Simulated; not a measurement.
Problem. Spin polarisation of the 4p4 shell in neutral selenium. Start: [Ar] 3d10 4s2 4p(up 2, down 2); electrons of 4p are moved from spin down to spin up, other shells keep equal spins. Method: scalar-relativistic Kohn-Sham, BLYP, spin-polarised, spherical densities, finite nucleus; Fermi nuclear charge, rms radius of each element as measured or else 0.836 A^(1/3) + 0.57 fm; computed with a radial shooting solver on a logarithmic mesh with Libxc functionals. Estimate the energy gained and the exchange splitting at a moment of 2 Bohr magnetons.

Solution. At moment 2 the spin-polarisation energy is -0.646 eV and the 4p exchange splitting 1.272 eV, that is 0.636 eV per Bohr magneton; E = -I m^2/4 would give I = 0.646 eV.

Cost: two timed runs behind this needed 0.24 s of wall time each, on one thread (processor not recorded).
